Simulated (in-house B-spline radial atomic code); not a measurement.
Settings and results of a run for the francium ion Fr⁵⁺. Method: scalar-relativistic (X2C) B3LYP, spin-polarised, spherical fractional occupations, Fermi nucleus of rms radius 5.6951 fm. Calculated with a radial B-spline atomic code at the basis-set limit.

Command:
```bash
python run_scf.py task.json out
```
Settings (nuclear radius in fm, mass in u):
```
Z                87
configuration    [Xe] 4f14 5d10 6s2 6p2
hamiltonian      x2c
method           b3lyp
spin_polarised   True
nucleus          fermi
rms_radius       5.6951
atomic_mass      223.01973
speed_of_light   137.035999084
```

Output (hartree, bohr):
```
 radial grid: 70 intervals, B-splines of order 8, outer radius 33.6842 bohr

 iter        energy (Eh)    residual
    1      -24254.184997    1.11e+00
    2      -24258.843921    2.53e-01
    3      -24259.900107    6.03e-02
    4      -24259.967741    1.83e-02
    5      -24259.974663    7.37e-03
    6      -24259.975691    7.82e-04
    7      -24259.975697    2.92e-04
    8      -24259.975699    1.23e-05
    9      -24259.975699    8.35e-07

 total energy                    -24259.97570
 kinetic                           28921.0465
 electron-nucleus                 -61804.3666
 Hartree                            9060.7596
 exact exchange                      -86.0831
 exchange-correlation               -351.3320

 orbital      occ     eigenvalue          <r>       <r^2>       <1/r>       r_max
 1s up      1.000     -3716.2899     0.013895 0.000276352      126.63    0.007907
 1s down    1.000     -3716.2865     0.013895 0.000276352      126.63    0.007907
 2s up      1.000      -682.5930    0.0612523  0.00451509     30.0679     0.05232
 2s down    1.000      -682.5915    0.0612523  0.00451509     30.0678     0.05232
 2p up      3.000      -581.2372    0.0564266   0.0039161     22.9942     0.04347
 2p down    3.000      -581.2345    0.0564267  0.00391611     22.9941     0.04347
 3s up      1.000      -170.5004     0.159808    0.029377     10.6937      0.1485
 3s down    1.000      -170.4981     0.159809    0.029377     10.6937      0.1485
 3p up      3.000      -141.6929     0.162398   0.0307136     8.84575      0.1492
 3p down    3.000      -141.6900     0.162399   0.0307139     8.84567      0.1492
 3d up      5.000      -112.7990     0.148343   0.0257472     8.07732       0.122
 3d down    5.000      -112.7970     0.148343   0.0257471     8.07732       0.122
 4s up      1.000       -43.0775     0.350113    0.138497     4.47949      0.3322
 4s down    1.000       -43.0733     0.350115    0.138496     4.47936      0.3322
 4p up      3.000       -33.5524     0.373584    0.158688     3.81496      0.3512
 4p down    3.000       -33.5478     0.373585    0.158687     3.81484      0.3512
 4d up      5.000       -22.7308     0.391237    0.176435     3.39206      0.3565
 4d down    5.000       -22.7270     0.391209    0.176407     3.39226      0.3565
 5s up      1.000       -10.3159     0.751093    0.630919     1.90218      0.7053
 5s down    1.000       -10.3046     0.751246    0.631111      1.9015      0.7055
 5p up      3.000        -7.4554     0.844318    0.800812     1.60615      0.7805
 5p down    3.000        -7.4442      0.84411     0.80012      1.6059      0.7808
 4f up      7.000       -11.1900     0.397102    0.186199     3.01844      0.3145
 4f down    7.000       -11.1864     0.397052    0.186148     3.01873      0.3145
 5d up      5.000        -4.1608      1.02514     1.19584     1.28243       0.906
 5d down    5.000        -4.1453      1.02033     1.18329     1.28765      0.9053
 6s up      1.000        -2.9433      1.66402     3.07561    0.795338       1.546
 6s down    1.000        -2.8591      1.65697     3.05477    0.802094       1.536
 6p up      2.000        -2.1978      1.95221     4.23542    0.659385       1.806
```

Cost of the run: 0.39 s on 1 thread of Intel(R) Xeon(R) 6975P-C (shared host).

Caution: exact exchange at fractional occupations of open shells leaves self-interaction of up to several eV.

One-electron X2C: radii and densities carry no picture-change correction, so inner-shell <1/r> comes out high (for 1s by about 2 % at Z = 33, 5 % at 54, 10 % at 75, 30 % at 118) and <r> low.
